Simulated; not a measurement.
SiMe3(NHEt) (C₅H₁₅NSi). Charge 0, multiplicity 1. Geometry PBE-D4/def2-SVP, basis def2-TZVP.

Cartesian coordinates in Å:
```
C 0.6557 -1.8586 -0.1469
C 2.0434 0.8306 -0.6445
C 1.2967 -0.0193 2.2579
C -1.5373 1.0207 -0.8461
C -2.6295 -0.0267 -1.0968
N -0.7514 0.8083 0.3580
Si 0.7746 -0.0570 0.4425
H 0.3282 -1.9114 -1.2064
H -0.0765 -2.4310 0.4593
H 1.6362 -2.3755 -0.0769
H 3.0260 0.3159 -0.6072
H 2.1860 1.8788 -0.3121
H 1.7252 0.8535 -1.7076
H 1.3907 1.0221 2.6275
H 2.2776 -0.5194 2.3938
H 0.5637 -0.5483 2.9022
H -1.3105 0.8415 1.2146
H -2.0059 2.0336 -0.8272
H -0.8427 1.0416 -1.7149
H -2.1945 -1.0420 -1.1989
H -3.2062 0.1986 -2.0187
H -3.3497 -0.0561 -0.2517
```

```csv
run,HOMO (eV),LUMO (eV)
A,-5.01,0.03
B,-5.26,0.70
C,-8.76,2.61
D,-6.34,0.81
E,-4.95,0.14
```

Q: The runs used PBE, PBE0, r2SCAN, revPBE, ωB97X-V. Estimate which is which.

A: A PBE (0 % exact exchange); B r2SCAN (0 % exact exchange); C ωB97X-V (range-separated); D PBE0 (25 % exact exchange); E revPBE (0 % exact exchange). Exact exchange lowers occupied and raises empty levels; among semilocal functionals meta-GGAs tend to open the gap a little, and such runs are hard to tell apart. The gap grows from 5.04 eV (PBE) to 11.37 eV (ωB97X-V).

Cost: 5 timed runs behind this (inputs of 22 atoms) took 2.1 to 8 s of wall time each (median 3.4 s), on 4 threads of Intel Xeon 6975P-C. Among them: PBE-D4/def2-TZVP single point, 2.6 s; wB97X-V/def2-TZVP single point, 8 s. Each time covers all that its run computed. The hosts were shared with other jobs. The program was a development build.
